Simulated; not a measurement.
Relaxations of different proposals for one formula. SeCl4. Multiplicity 1 throughout.

Calculation: PBE0-D3(BJ)/def2-TZVP, restricted.

```tsv
	start	first stationary point	final structure	point group	ΔE (kcal/mol)
A	square planar	saddle of order 2 (D4h; square planar; against the end: Cl–Se 2.28 against 2.14/2.32 Å; sorted bond angles differing by up to 78°)	same bonds, four-coordinate with largest angles of 176° and 102°	C2v	0.0
B	trigonal monopyramidal	saddle of order 1 or more (C3v; trigonal monopyramidal; against the end: Cl–Se 2.14/2.29 against 2.14/2.32 Å; sorted bond angles differing by up to 56°)	same bonds, four-coordinate with largest angles of 176° and 102°	C2v	0.0
C	square pyramidal with the centre at the apex	first-order saddle (C4v; four-coordinate with largest angles of 145° and 145°; against the end: Cl–Se 2.24 against 2.14/2.32 Å; sorted bond angles differing by up to 43°)	same bonds, four-coordinate with largest angles of 176° and 102°	C2v	0.0
D	seesaw	minimum	same bonds, four-coordinate with largest angles of 176° and 102°	C2v	0.0
E	tetrahedral	saddle of order 3 (Td; tetrahedral; against the end: Cl–Se 2.27 against 2.14/2.32 Å; sorted bond angles differing by up to 67°)	same bonds, four-coordinate with largest angles of 176° and 102°	C2v	0.0
```

A symmetric start tends to keep its symmetry and may stop on a saddle point; such points were followed down their imaginary modes. ΔE is the electronic energy of the final structure above the lowest one found. Bonds are judged by distance (1.2 times the sum of covalent radii, 1.32 for bridging hydrogen, 1.5 where pieces are held stiffly; atoms across a flat four-ring of two O, N, S or halogen bridges, and doubly bridged s-block atoms, are not joined). A few starts can't show that the lowest structure is among them.
